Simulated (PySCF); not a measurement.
CH7AlO2Si, SMILES C[SiH2][Al]([OH])[OH].

The structure is a stationary point at PBE0-D3(BJ)/def2-SVP. The structure was generated by enumeration; whether it is a known compound was not checked. Other conformers were not sampled.

Two levels are set side by side: PBE/def2-TZVP (PySCF) and HF/def2-TZVP (PySCF). Same geometry, gas phase. Differences are taken from unrounded values.

```
quantity                       PBE
---------------------------  -----
orbital gap (eV)              5.28
highest occupied level (eV)  -6.58
lowest empty level (eV)      -1.30
dipole moment (D)             2.03
mean polarisability (bohr³)   77.2
```

Q: These are the PBE values. What does HF give? (Estimate from the structure and the level; the computed values follow.)

A: 
```
quantity                         HF  PBE minus HF
---------------------------  ------  ------------
orbital gap (eV)              12.47         -7.19
highest occupied level (eV)  -10.24          3.66
lowest empty level (eV)        2.23         -3.53
dipole moment (D)              2.38         -0.35
mean polarisability (bohr³)    65.9          11.3
```

PBE's occupied levels lie high since its potential decays too fast outside the molecule; exact exchange lowers them and widens the gap. Loosely held outer electrons make PBE densities more polarisable. Differences between two approximate levels are no errors against the true value.

Rough cost on one machine, each run with all the roots and properties that it gave: HF against PBE about 1/4.
